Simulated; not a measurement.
Species: Cs40+. Configuration: [Ne] 3s2 3p3 (the NIST ground configuration). All-electron calculation, Dirac Kohn-Sham, PBE, spin-unpolarised, spherical densities, finite nucleus; open shells are shared between the two j in proportion to 2j + 1; Fermi nuclear charge, rms radius 4.8041 fm. Program: a radial shooting solver on a logarithmic mesh with Libxc functionals.

Unscreened Slater integrals over Kohn-Sham orbitals (cm^-1). Large and small components are both included. Empty in this configuration: 3d3/2.

integral           value
F0(3p3/2,3p3/2)   747370
F2(3p3/2,3p3/2)   374450
F0(3p3/2,3p1/2)   759660
G2(3p3/2,3p1/2)   376530
F0(3p3/2,3s1/2)   738560
G1(3p3/2,3s1/2)   477070
F0(3p3/2,2p3/2)   987940
F2(3p3/2,2p3/2)   256040
G0(3p3/2,2p3/2)   102000
G2(3p3/2,2p3/2)   112390
F0(3p3/2,3d3/2)   790840
F2(3p3/2,3d3/2)   376030
G1(3p3/2,3d3/2)   385250
G3(3p3/2,3d3/2)   261520
F0(3p1/2,3p1/2)   772880
F0(3p1/2,3s1/2)   750120
G1(3p1/2,3s1/2)   474160
F0(3p1/2,2p3/2)  1016200
G2(3p1/2,2p3/2)   111050
F0(3p1/2,3d3/2)   806460
G1(3p1/2,3d3/2)   413150
F0(3s1/2,3s1/2)   731860
F0(3s1/2,2p3/2)   957620
G1(3s1/2,2p3/2)    98327
F0(3s1/2,3d3/2)   781000
G2(3s1/2,3d3/2)   295030
F0(2p3/2,2p3/2)  2032100
F2(2p3/2,2p3/2)   969220
F0(2p3/2,3d3/2)  1090900
F2(2p3/2,3d3/2)   346560
G1(2p3/2,3d3/2)   322450
G3(2p3/2,3d3/2)   186340
F0(3d3/2,3d3/2)   866080
F2(3d3/2,3d3/2)   448330

Time and hardware: the calculation behind this took 0.09 s on one thread of Arm Neoverse N1. The host was shared, so the time is rough.
